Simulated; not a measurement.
Values are calculated unless marked as measured or tabulated.
Species: Sg II. Configuration: [Hg] 5f14 6p5 6d3 7s2 6f1 (not the ground configuration). Code: a radial shooting solver on a logarithmic mesh with Libxc functionals. Model: scalar-relativistic Kohn-Sham, PBE, spin-polarised, spherical densities, point nucleus; open shells are filled with parallel spins first (spin-orbit coupling, left out, can overturn this in heavy ions).

Unscreened Slater integrals over Kohn-Sham orbitals (cm^-1). They are taken over the spin-up orbitals.

\begin{tabular}{lr}
integral & value \\ \hline
F0(6f,6f) & 26178 \\
F2(6f,6f) & 13601 \\
F4(6f,6f) & 8850.1 \\
F6(6f,6f) & 6475.1 \\
F0(6f,6d) & 34075 \\
F2(6f,6d) & 5748.0 \\
F4(6f,6d) & 2254.9 \\
G1(6f,6d) & 2773.1 \\
G3(6f,6d) & 1670.9 \\
G5(6f,6d) & 1171.3 \\
F0(6f,7s) & 33749 \\
G3(6f,7s) & 3358.7 \\
F0(6f,5f) & 34439 \\
F2(6f,5f) & 1513.0 \\
F4(6f,5f) & 332.06 \\
F6(6f,5f) & 171.03 \\
G0(6f,5f) & 180.94 \\
G2(6f,5f) & 196.87 \\
G4(6f,5f) & 152.76 \\
G6(6f,5f) & 119.72 \\
F0(6d,6d) & 100970 \\
F2(6d,6d) & 54041 \\
F4(6d,6d) & 36170 \\
F0(6d,7s) & 85276 \\
G2(6d,7s) & 31456 \\
F0(6d,5f) & 125760 \\
F2(6d,5f) & 37939 \\
F4(6d,5f) & 19137 \\
G1(6d,5f) & 15503 \\
G3(6d,5f) & 13015 \\
G5(6d,5f) & 10227 \\
F0(7s,7s) & 76913 \\
F0(7s,5f) & 97409 \\
G3(7s,5f) & 5049.5 \\
F0(5f,5f) & 231360 \\
F2(5f,5f) & 116580 \\
F4(5f,5f) & 76996 \\
F6(5f,5f) & 56905 \\
\end{tabular}

Derived for the open shells (J is the average intra-shell exchange parameter used in DFT+U). 6d: Racah B = F2/49 - 5 F4/441 = 692.8 cm^-1, C = 35 F4/441 = 2871 cm^-1, C/B = 4.14, F4/F2 = 0.669, J = (F2 + F4)/14 = 6444 cm^-1. 6f: F4/F2 = 0.651, F6/F2 = 0.476, J = (286 F2 + 195 F4 + 250 F6)/6435 = 1124 cm^-1.

Timing: the run behind this took 0.61 s of wall time on one thread (processor not recorded).
